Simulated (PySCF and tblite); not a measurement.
Results of a calculation; reference values are marked as such.
4 regioisomers of C6H6F3NS:

```csv
isomer,SMILES
A,[CH3:1][CH2:2][c:3]1[n:4][cH:5][c:6]([C:7]([F:8])([F:9])[F:10])[s:11]1
B,[CH3:1][CH2:2][c:3]1[n:4][c:5]([C:6]([F:7])([F:8])[F:9])[cH:10][s:11]1
C,[CH3:1][CH2:2][c:3]1[cH:4][n:5][c:6]([C:7]([F:8])([F:9])[F:10])[s:11]1
D,[CH3:1][CH2:2][c:3]1[cH:4][s:5][c:6]([C:7]([F:8])([F:9])[F:10])[n:11]1
```

Protocol: conformer search, at most 2 conformers an isomer, GFN2-xTB geometries, energies CAM-B3LYP/pcSseg-1 (IEF-PCM, dichloromethane) (D3(BJ) added where defined), GIAO shieldings CAM-B3LYP/pcSseg-1 (IEF-PCM, dichloromethane), weights at 298.15 K with GFN2-xTB thermal terms. Programs: PySCF with density fitting and tblite.

Problem. What shifts does each isomer give (ppm)?

Solution. 
A: ¹H (against TMS): 8.03 (H5, 1H), 3.25 (H2, 2H), 1.48 (H1, 3H). ¹³C (against TMS): 197.7 (C3), 151.7 (C5), 141.0 (C6), 135.4 (C7), 33.6 (C2), 20.9 (C1).

B: ¹H (against TMS): 8.03 (H10, 1H), 3.19 (H2, 2H), 1.44 (H1, 3H). ¹³C (against TMS): 192.5 (C3), 149.7 (C5), 140.9 (C10), 133.3 (C6), 32.9 (C2), 20.6 (C1).

C: ¹H (against TMS): 7.72 (H4, 1H), 3.09 (H2, 2H), 1.41 (H1, 3H). ¹³C (against TMS): 170.9 (C3), 166.7 (C6), 144.4 (C4), 132.9 (C7), 26.2 (C2), 23.0 (C1).

D: ¹H (against TMS): 7.56 (H4, 1H), 2.99 (H2, 2H), 1.38 (H1, 3H). ¹³C (against TMS): 169.2 (C6), 167.2 (C3), 135.3 (C4), 132.8 (C7), 30.0 (C2), 19.3 (C1).

Shifts are unscaled: against experiment ¹³C can be off by 15 ppm or more and ¹H by 0.8 ppm. The search found a single conformer for at least one isomer; other rotamers may be missing. At least one structure keeps an imaginary mode at the tight-binding level.

Cost: the run behind this (17 atoms in its input) took 5.2 min on one thread of Intel Xeon 6975P-C, with a peak memory of 1.4 GiB. The host was shared with other jobs.
